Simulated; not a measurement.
System: LiCl (charge 0, singlet). 
Coordinates optimised at B3LYP-D3(BJ)/def2-TZVP:
```xyz
2

Li     0.0000     0.0000    -1.7144
Cl     0.0000     0.0000     0.3025
```
Charge 0, spin multiplicity 1.

Basis-set convergence of Hartree-Fock and MP2 correlation energies (hartree) with the program. Valence correlation only, unless marked. No spin-orbit coupling. No relativistic terms.

```csv
basis,functions,E(HF),"E(corr, MP2)"
def2-SVPD,39,-466.89032,-0.15497
def2-TZVPPD,73,-467.04222,-0.20281
def2-QZVPPD,114,-467.05551,-0.22381
```

Extrapolating the two largest sets (X = 3 and 4) as X^-3: E(corr) = (64·(-0.22381) - 27·(-0.20281))/37 = -0.2391 Eh, an estimate of the basis-set limit. The largest set recovers 93.6 % of it, the smallest 64.8 %.
